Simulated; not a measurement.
The numbers below are computed, except where a source is named.
Species: N4+. Configuration: [He] 2s0.5 3d0.5 (fractional occupations, a model configuration). Level of theory: non-relativistic Kohn-Sham, revPBE, spin-polarised, spherical densities, point nucleus; open shells are filled with parallel spins first (a radial shooting solver on a logarithmic mesh with Libxc functionals).

Local quantities along the radius. ELF = 1/(1 + alpha^2) is the electron localisation function; alpha = (tau - tau_W)/tau_unif compares the Pauli kinetic energy density with that of the uniform gas (summed over spins); s = |grad rho|/(2 (3 pi^2)^(1/3) rho^(4/3)) is the reduced gradient.

r (bohr)    ELF       alpha       s
0.01239   1.000   1.839e-06  0.4088
0.0155    1.000   3.029e-06  0.4145
0.01923   1.000   4.962e-06  0.4216
0.02406   1.000   8.409e-06  0.4308
0.02986   1.000  0.00001425  0.4421
0.03706   1.000  0.00002471  0.4564
0.04637   1.000  0.00004508  0.4756
0.05755   1.000  0.00008345  0.4995
0.072     1.000   0.0001656  0.5321
0.08936   1.000   0.0003392  0.5740
0.1109    1.000   0.0007440  0.6303
0.1387    1.000    0.001837  0.7112
0.1722    1.000    0.004894  0.8221
0.2154    1.000     0.01553  0.9904
0.2674    0.997     0.05571   1.234
0.3318    0.946      0.2385   1.597
0.4151    0.409       1.203   2.081
0.5152    0.057       4.066   2.230
0.6446    0.070       3.642   1.341
0.8       0.337       1.404  0.8153
0.9929    0.378       1.282  0.9915
1.242     0.164       2.261   1.279
1.542     0.062       3.877   1.425
1.929     0.036       5.146   1.533
2.394     0.029       5.825   1.982
2.971     0.018       7.463   3.080
3.717     0.006       12.84   5.607
4.613     0.001       31.34   11.93
5.771     0.000       129.6   32.76

On this mesh the ELF has minima near r = 0.58 bohr, which separate the shells, and maxima near 0.89 (0.42).

Time and hardware: the run behind this needed 0.09 s of wall time on one thread of Intel Xeon Platinum 8259CL. The host was shared with other jobs.
